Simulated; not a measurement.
`CC1=C(F)C1` + `C[SiH3]` → `C[SiH2]C1=C(F)C1` + CH₄ at 700 K and 1 bar (formal exchange of groups at a C–C bond).

Calculated with an electronic-structure code (gas phase, PBE0-D4/def2-TZVP geometries, no zero-point term in ΔE). CBS: MP2 limit from def2 TZ/QZ plus the TZ coupled-cluster correction, frozen cores. This one scheme is used for every species. Each species was taken in one conformer, which may not be the lowest.

```csv
species,CCSD(T)/CBS energy (Eh),H − E (kJ/mol),S (J/(mol·K))
`CC1=C(F)C1`,-254.90236,268.4,403.7
`C[SiH3]`,-330.73916,210.8,332.0
`C[SiH2]C1=C(F)C1`,-545.20301,338.7,508.1
CH₄,-40.46206,145.9,224.0
```

H − E and S are ideal-gas, rigid-rotor, harmonic terms from PBE0-D4/def2-TZVP, for one conformer and one mirror image of each species. 1 Eh = 2625.50 kJ/mol, R = 8.31446 J/(mol·K).

By hand: ΔE, ΔH, ΔS and ΔG.

ΔE = (-545.20301) + (-40.46206) − (-254.90236) − (-330.73916) = -0.02355 Eh = -61.8 kJ/mol. Δ(H − E) = 338.7 + 145.9 − 268.4 − 210.8 = 5.4, so ΔH = -56.4 kJ/mol. ΔS = 508.1 + 224.0 − 403.7 − 332.0 = -3.6 J/(mol·K). ΔG = -56.4 − 700 × (-3.6)/1000 = -53.9 kJ/mol.

By hand: the equilibrium constant, and the temperature at which ΔG would vanish if ΔH and ΔS stayed fixed.

log₁₀ K = −ΔG/(RT ln 10) = 4.0. ΔG = 0 at ΔH/ΔS = 15667 K, far beyond where these terms or the molecules hold.

The number of gas molecules stays the same, so ΔS is small and ΔH decides. A doubt of 5 kJ/mol in ΔE shifts log₁₀ K by 0.4 here. Other conformers and mirror images would add mixing entropy, several J/(mol·K) or more a flexible species. Modes under 60 cm⁻¹, often nearly free rotors, make the harmonic entropy too high. These are equilibria of isolated gas molecules and say nothing of rates. Largest T1 diagnostic: 0.011 (customary marks: 0.02 for closed shells, 0.045 for open ones).

Wall times of runs on species here (5 to 13 atoms): PBE0-D4/def2-TZVP relaxation (4 runs), 0.85 to 48 s each; PBE0-D4/def2-TZVP vibrational analysis (4 runs), 1.7 s to 4 min each. They ran on 2 to 4 threads of Arm Neoverse V1 or Arm Neoverse V2 (where recorded). Some hosts were shared, so the times are rough. The program was a development build.
